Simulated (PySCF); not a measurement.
**Finite-field polarisability of S⁺ (sulfur, charge +1)**

[Ne] 3s2 3p3, high-spin 4S determinant. Computed with PySCF 2.14 in dyall-av3z (19s12p3d2f, 84 functions), with the non-relativistic Hamiltonian (point nucleus). Frozen: [Ne]. Energy changes in a uniform field (μhartree):

```
axis  F (au)        HF       MP2      CCSD   CCSD(T)
   x  0.0043  -100.497   -97.410   -97.225   -97.190
   x  0.0086  -402.067  -389.729  -388.981  -388.843
```

**Question.** Derive α along x at CCSD(T) from the two fields.

**Answer.** With ΔE = −αF²/2 − γF⁴/24, α = −(16 ΔE(F) − ΔE(2F))/(6F²) = 10.51 bohr³.

**Question.** And the mean polarisability at each level?

**Answer.** HF 10.87, MP2 10.54, CCSD 10.52, CCSD(T) 10.51 bohr³.
